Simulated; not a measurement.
The numbers below are computed, except where a source is named.
Valence configurations of At. Level of theory: Dirac Kohn-Sham, PBE, spin-unpolarised, spherical densities, finite nucleus; open shells fill j = l - 1/2 first; Fermi nuclear charge, rms radius 5.5391 fm (a radial shooting solver on a logarithmic mesh with Libxc functionals). Energies are relative to [Hg] 6p5; eigenvalues in eV.

valence	E (eV)	e(4f5/2)	e(4f7/2)	e(5d3/2)	e(5d5/2)	e(6p1/2)
[Hg] 6p5	0.000	-196.97	-190.48	-41.448	-37.538	-8.708
[Xe] 4f13.5 5d10 6s2 6p5.5	94.893	-207.76	-201.18	-44.972	-40.885	-9.457
[Xe] 4f14 5d9 6s2 6p6	33.613	-203.62	-197.12	-46.268	-42.211	-10.109
[Xe] 4f14 5d10 6s1 6p6	13.465	-198.91	-192.42	-43.222	-39.288	-9.573
[Xe] 4f14 5d9.5 6s2 6p5.5	16.345	-200.29	-193.80	-43.867	-39.884	-9.414

NIST lists [Hg] 6p5 as the ground configuration; this level of theory agrees among the configurations tried. The energies are those of spherical spin-averaged densities, not of single terms.

Timing: 5 timed runs behind this took 0.18 s of wall time each, on one thread (processor not recorded).
